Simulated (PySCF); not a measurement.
Identify the unknown among the candidates.

All candidates are C5H5ClP2.

- UV, first state: lowest singlet excitation: 3.99 eV (311 nm, f = 0.003) [TDDFT CAM-B3LYP/def2-SVPD]
- 13C NMR: chemical shifts (computed TMS as zero) by class: 219.2 (1 C), 165.1 (2 C), 145.6 (1 C), 30.4 (1 C) ppm [GIAO PBE0/pcSseg-1]
- 1H NMR: chemical shifts (computed TMS as zero) by class: 8.94 (2 H), 2.69 (3 H) ppm [GIAO PBE0/pcSseg-1]
- NMR, other nuclei: isotropic shieldings of nuclei other than C and H, by class: 54 (2 P), 621 (1 Cl) ppm [GIAO PBE0/pcSseg-1]
- UV, strongest line: among the 8 lowest singlet transitions: S5 at 5.08 eV (244 nm, f = 0.360) [TDDFT CAM-B3LYP/def2-SVPD]
- Dipole: 3.55 D [CAM-B3LYP/def2-SVPD]
- Rotational structure: rotational constants A, B, C: 2.468, 0.864, 0.642 GHz [GFN2-xTB]
- Triplet: lowest triplet excitation (Tamm–Dancoff): 2.80 eV [TDA CAM-B3LYP/def2-SVPD]

The electronic properties come from PySCF, for the isolated species, density fitting. Levels stand in brackets. Geometry: GFN2-xTB; no solvent, vibrations or thermal averaging. GFN2-xTB frequencies show an imaginary mode (31i cm⁻¹), so this geometry is no minimum at that level. NMR values are class means; diastereotopic atoms form classes of their own.

Problem. Which candidate is it?
A. `Cc1cpc(Cl)pc1`
B. `Cc1ccpc(Cl)p1`
C. `Cc1cpcpc1Cl`

Solution. A. It is `Cc1cpc(Cl)pc1`. Numbering: `[CH3:1][c:2]1[cH:3][p:4][c:5]([Cl:6])[p:7][cH:8]1`. 5 carbons fall into 4 classes; from least to most shielded: aromatic C–Cl carbon [C5] (219.2 ppm), aromatic CH carbon [C3/C8] (165.1 ppm, 2 C), substituted aromatic carbon [C2] (145.6 ppm), benzylic-type carbon [C1] (30.4 ppm). Hydrogen classes from least to most shielded: 2 H on 2 aromatic CH carbons, C3/C8 (8.94 ppm), 3 H on a benzylic-type carbon, C1 (2.69 ppm, a mean of values up to 0.8 ppm apart in this geometry). The other shieldings belong to: 54 ppm, phosphorus bonded to 2 C [P4/P7]; 621 ppm, aryl chlorine [Cl6]. S1 is mainly HOMO→LUMO (weight 0.70); the largest Löwdin shares of the orbital it empties are 0.26 on the aryl chlorine, 0.26 on the aromatic C–Cl carbon, 0.11 on a phosphorus bonded to 2 C and 0.11 on the substituted aromatic carbon, of the orbital it fills 0.22 on a phosphorus bonded to 2 C, 0.20 on a phosphorus bonded to 2 C, 0.18 on an aromatic CH carbon and 0.17 on an aromatic CH carbon. By its constants the optimised geometry is an asymmetric top.

The others, at the same levels:
- `Cc1cpcpc1Cl` fails: it has 5 carbon classes against 4; its computed 13C shifts are 194.7 (1 C), 182.2 (1 C), 165.8 (1 C), 148.2 (1 C), 30.5 (1 C) ppm, 1H shifts are 10.61 (1 H), 9.32 (1 H), 2.83 (3 H) ppm and strongest line among the 8 lowest singlet transitions is S6 at 5.42 eV (229 nm, f = 0.364) (against S5 at 5.08 eV).
- `Cc1ccpc(Cl)p1` fails: it has 5 carbon classes against 4; its computed 13C shifts are 223.8 (1 C), 182.1 (1 C), 164.7 (1 C), 138.0 (1 C), 28.9 (1 C) ppm, 1H shifts are 9.20 (1 H), 8.17 (1 H), 2.95 (3 H) ppm and rotational constant A is 2.009 GHz (against 2.468 GHz).

Wall time of the runs with 13 atoms in the input: PBE0/pcSseg-1 NMR shielding (3 runs), 25 to 94 s each; TDDFT CAM-B3LYP/def2-SVPD (3 runs), 37 s to 2 min each. They ran on one thread of Arm Neoverse V2 (where recorded). The times give a sense of scale, and aren't a controlled comparison. Some hosts were shared, so the times are rough.
